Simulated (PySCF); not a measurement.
# NMR parameters of In(NHMe2)Et3

In(NHMe2)Et3, C8H22InN, point group C1.

Geometry (Å), atoms numbered from 1 in this order:
```xyz
32

In    0.105   -0.251   -0.667
N     0.067    0.027    1.742
C     0.832   -1.012    2.415
C    -1.299    0.148    2.228
H     0.543    0.922    1.852
H     1.864   -1.016    2.039
H     0.387   -1.994    2.193
H     0.849   -0.882    3.514
H    -1.349    0.338    3.316
H    -1.810    0.964    1.698
H    -1.844   -0.784    2.017
C     2.301   -0.327   -0.838
C     2.832    0.265   -2.140
H     2.647   -1.368   -0.720
H     2.719    0.230    0.021
H     3.936    0.261   -2.195
H     2.472   -0.291   -3.021
H     2.510    1.311   -2.276
C    -0.789    1.717   -1.098
C    -0.114    2.871   -0.365
H    -1.870    1.692   -0.874
H    -0.720    1.874   -2.188
H    -0.524    3.860   -0.641
H    -0.227    2.795    0.732
H     0.970    2.910   -0.567
C    -1.144   -2.056   -0.776
C    -2.634   -1.790   -0.961
H    -0.967   -2.648    0.141
H    -0.761   -2.683   -1.599
H    -3.234   -2.718   -1.004
H    -3.054   -1.178   -0.145
H    -2.837   -1.237   -1.893
```

GIAO calculations in PySCF on the PBE0-D3(BJ)/def2-SVP structure: isolated species, scalar relativity only through the core potential, equivalent atoms averaged; basis pcSseg-1 (def2-TZVP on In).

(1) Give the isotropic shieldings (ppm) with PBE0, wB97X-D.

(2) And the chemical shifts, against references computed in the same way?

(3) Which part of the shielding of N2 depends on the functional?

Results:

(1) 
```csv
atoms,environment,PBE0,wB97X-D
N2,"nitrogen bonded to 2 C, In, H",227.6,230.1
C3/C4,"carbon bonded to N, 3 H",146.6,146.5
C13/C20/C27,"carbon bonded to C, 3 H",169.6,169.9
C12/C19/C26,"carbon bonded to C, In, 2 H",183.0,184.9
H6/H7/H8/H9/H10/H11,hydrogen on a carbon bonded to N,28.94,29.05
H16/H17/H18/H23/H24/H25/H30/H31/H32,hydrogen on a carbon bonded to C,30.05,30.20
H5,"hydrogen on a nitrogen bonded to 2 C, In",30.37,30.59
H14/H15/H21/H22/H28/H29,"hydrogen on a carbon bonded to C, In",30.92,31.12
HOMO–LUMO gap (eV),–,6.35,9.72
```

(2) 
```tsv
atoms	nucleus, reference	PBE0	wB97X-D
N2	$^{15}$N, NH3	38.0	33.9
C3/C4	$^{13}$C, TMS	37.8	38.0
C13/C20/C27	$^{13}$C, TMS	14.9	14.7
C12/C19/C26	$^{13}$C, TMS	1.4	-0.3
H6/H7/H8/H9/H10/H11	$^{1}$H, TMS	2.33	2.33
H16/H17/H18/H23/H24/H25/H30/H31/H32	$^{1}$H, TMS	1.22	1.18
H5	$^{1}$H, TMS	0.90	0.79
H14/H15/H21/H22/H28/H29	$^{1}$H, TMS	0.34	0.26
```

(3) Diamagnetic: PBE0 328, wB97X-D 328 ppm; paramagnetic: PBE0 -100, wB97X-D -98 ppm. The diamagnetic part, set mainly by inner electrons, hardly moves; the paramagnetic part goes with low-lying magnetically allowed excitations and carries the spread.

In is described by an effective core potential, so it has no shielding of its own here; spin–orbit effects on the atoms bonded to it, which can be large, are absent, and the values of these neighbours are rough. Experimental scales use liquid or dissolved standards, which lie at an offset from isolated NH3 (liquid NH3: subtract about 20 ppm).

Wall time of the runs with 32 atoms in the input: PBE0/pcSseg-1 In:def2-TZVP NMR shielding, 3.9 min; wB97X-D/pcSseg-1 In:def2-TZVP NMR shielding, 3.9 min. They ran on 2 threads of Intel Xeon at 2.5 GHz. This isn't a like-for-like benchmark. The hosts were shared with other jobs.
